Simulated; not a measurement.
Values are calculated unless marked as measured or tabulated.
Rb+, 36 electrons, occupied as [Kr] 5s(up 0, down 0).

Code: a radial shooting solver on a logarithmic mesh with Libxc functionals. Model: scalar-relativistic Kohn-Sham, r2SCAN, spin-polarised, spherical densities, finite nucleus; meta-GGA in the generalised Kohn-Sham scheme; Fermi nuclear charge, rms radius 4.2036 fm.

Energy parts (eV):
| part | energy |
|---|---|
| total | -81131.628 |
| kinetic | 83094.189 |
| electron-nucleus | -195313.448 |
| Hartree | 33835.976 |
| exchange-correlation | -2748.344 |

Orbitals (lengths in bohr, moments of r in powers of bohr; <r^-3> diverges for s and p1/2):
orbital	occ.	eigenvalue (eV)	<r^-3>	<r^4>	<r^2>
1s	2	-15076.66	-	0.00001237	0.002189
2s	2	-2029.207	-	0.002398	0.03723
2p	6	-1797.250	1644	0.001735	0.02943
3s	2	-310.6522	-	0.1398	0.2979
3p	6	-235.3912	249.4	0.1643	0.3135
3d	10	-111.4195	30.82	0.2386	0.3380
4s	2	-38.7081	-	9.295	2.431
4p	6	-22.1667	24.08	18.94	3.373

The highest occupied level is 4p at -22.167 eV. Summed over all electrons, <r^2> = 31.21 bohr^2, which gives a Langevin (diamagnetic) susceptibility term of -24.7 x 10^-6 cm^3/mol. The density falls to 0.001 e/bohr^3 at r = 3.61 bohr.

The run behind this took 0.22 s of wall time on one thread (processor not recorded).
